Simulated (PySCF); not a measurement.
Several orderings of computed values.

All species are isolated and taken at one optimised geometry, non-relativistic unless stated; the electronic structure was computed with PySCF and density fitting.

The conformers computed, where there is a choice (atom-mapped SMILES and torsion angles):
- `[CH3:1][O:2][C:3]([CH3:4])([CH3:5])[SiH2:6][C:7](=[O:8])[OH:9]`: C1–O2–C3–C4 63°, O2–C3–Si6–C7 179°, C3–Si6–C7–O8 1°, H–O9–C7–Si6 180°
- `[CH2:1]=[C:2]([CH3:3])/[CH:4]=[C:5](/[F:6])[CH+:7][CH3:8]`: C1–C2–C4–C5 179°, C4–C5–C7–C8 -179°
- `[CH3:1][O:2][CH2:3][SiH2:4][n:5]1[cH:6][cH:7][cH:8][cH:9]1`: C1–O2–C3–Si4 -70°, O2–C3–Si4–N5 -165°, C3–Si4–N5–C6 -10°
- `[CH3:1][O:2][SiH2:3][C@@H:4]([CH3:5])[CH:6]([F:7])[F:8]`: C1–O2–Si3–C4 -179°, O2–Si3–C4–C5 59°, Si3–C4–C6–F7 53°
- `[CH3:1][NH:2][CH2:3][C:4]1=[CH:5][SiH2:6][CH:7]=[CH:8][O:9]1`: C1–N2–C3–C4 72°, N2–C3–C4–C5 32°
- `[CH3:1][CH2:2][CH2:3][c:4]1[cH:5][n:6][o:7][c:8]1[SiH3:9]`: C1–C2–C3–C4 -63°, C2–C3–C4–C5 106°
- `[CH2:1]=[CH:2][CH2:3][CH2:4][C@@H:5]([C:6]#[N:7])[O:8][SiH3:9]`: C1–C2–C3–C4 -120°, C2–C3–C4–C5 -179°, C3–C4–C5–C6 61°, C4–C5–O8–Si9 170°
- `[CH2:1]=[CH:2][c:3]1[cH:4][c:5]([S:6][CH3:7])[n:8][nH:9]1`: C1–C2–C3–C4 0°, C4–C5–S6–C7 180°
- `[H]/[N:4]=[CH:3]/[C:2](=[CH2:1])[C@H:5]1[CH2:6][C:7](=[S:8])[NH:9]1`: C1–C2–C3–N4 -177°, C1–C2–C5–C6 -70°

The conformers of `C=CC[Si@@](C)(P)[SiH2]C=C`, `N#C[C@@H]1CCO[SiH2]CC1` and `CCOC[C@H]1OC[SiH2]O1` aren't listed.

Problem. Rank by HOMO energy, highest first (PBE0/pcSseg-1 at GFN2-xTB geometries).
A. `CO[SiH2][C@@H](C)C(F)F`
B. `N#C[C@H]1CC[SiH2]OCC1`
C. `C=C(C)/C=C(/F)[CH+]C`
D. `C=CC[Si@@](C)(P)[SiH2]C=C`
E. `COC(C)(C)[SiH2]C(=O)O`
F. `COC[SiH2]n1cccc1`

Solution. F (-6.25 eV), D (-7.01 eV), E (-7.46 eV), B (-7.94 eV), A (-8.30 eV), C (-12.48 eV).

Problem. Rank by smallest rotational constant, lowest first (GFN2-xTB).
A. `CCCc1cnoc1[SiH3]`
B. `COC(C)(C)[SiH2]C(=O)O`
C. `COC[SiH2]n1cccc1`
D. `CSc1n[nH]c(c1)C=C`
E. `C=C(C)/C=C(/F)[CH+]C`
F. `[SiH3]O[C@H](C#N)CCC=C`
G. `O1C=C[SiH2]C=C1CNC`

Solution. F (0.502 GHz), C (0.575 GHz), D (0.628 GHz), B (0.683 GHz), G (0.741 GHz), A (0.797 GHz), E (0.917 GHz).

Problem. Rank by HOMO–LUMO gap, highest first (PBE0/pcSseg-1 at GFN2-xTB geometries).
A. `O1C[SiH2]O[C@H]1COCC`
B. `COC[SiH2]N1C=CC=C1`
C. `CO[SiH2][C@@H](C)C(F)F`
D. `C1=C(OC=C[SiH2]1)CNC`

Solution. C (8.82 eV), A (7.85 eV), B (6.60 eV), D (6.39 eV).

Problem. By how much do the two ends of that ranking differ?

Solution. By 2.43 eV, between `CO[SiH2][C@@H](C)C(F)F` and `CNCC1=C[SiH2]C=CO1`.

Problem. Rank by dipole moment, highest first (PBE0/pcSseg-1 at GFN2-xTB geometries).
A. `C([C@@H](O[SiH3])CCC=C)#N`
B. `c1cnc(c(F)n1)C`
C. `C=Cc1cc(SC)n[nH]1`
D. `[H]/N=C/C(=C)[C@H]1CC(=S)N1`
E. `O(C)C[SiH2]n1cccc1`

Solution. D (5.69 D), A (3.04 D), C (2.44 D), E (1.75 D), B (1.35 D).

Problem. By how much do the two ends of that ranking differ?

Solution. By 4.34 D, between `[H]/N=C/C(=C)[C@H]1CC(=S)N1` and `Cc1nccnc1F`.

Run times: 13 timed runs behind this (PBE0/pcSseg-1 NMR shielding; inputs of 13 to 24 atoms) took 18 s to 1.9 min of wall time each (median 51 s), on one thread of various Arm Neoverse and Intel Xeon processors. The hosts were shared, so the times are rough.
